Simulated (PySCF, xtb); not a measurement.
Si(Cl)2(Me)(OH) (CH4Cl2OSi), SMILES [Si](C)(Cl)(O)Cl.

GFN2-xTB in xtb 6.7.1 at its own geometry gives an orbital gap of 7.21 eV and a dipole moment of 1.69 D.

Geometry: PBE-D3(BJ)/def2-SVP. The values are those of a single conformer.

Task: What does PBE/def2-TZVP run with PySCF give? (An estimate is asked for; the answer gives what the named calculation found.)

Result: gap 6.94 eV (levels -7.51 and -0.58 eV), dipole 0.99 D.
